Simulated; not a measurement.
System: BNH4 (charge 0, triplet). 
Coordinates optimised at B3LYP-D3(BJ)/def2-TZVP:
```
N
H 1 1.0113
H 1 1.0168 2 112.37
B 1 1.4430 2 123.77 3 -180.00
H 4 1.2379 1 114.25 2 124.29
H 4 1.2379 5 97.76 1 -121.07
```
Charge 0, spin multiplicity 3.

Basis-set convergence of Hartree-Fock and CCSD correlation energies (hartree) with the program. Frozen core in correlated methods unless marked; unrestricted references for open shells; no spin-orbit coupling. Non-relativistic.

| basis | functions | E(HF) | E(corr, CCSD) |
|---|---|---|---|
| aug-cc-pVDZ | 82 | -81.35175 | -0.29443 |
| aug-cc-pVTZ | 184 | (withheld) | (withheld) |

Complete the blanks.


- aug-cc-pVTZ, E(HF): -81.37328
- aug-cc-pVTZ, E(corr, CCSD): -0.34314
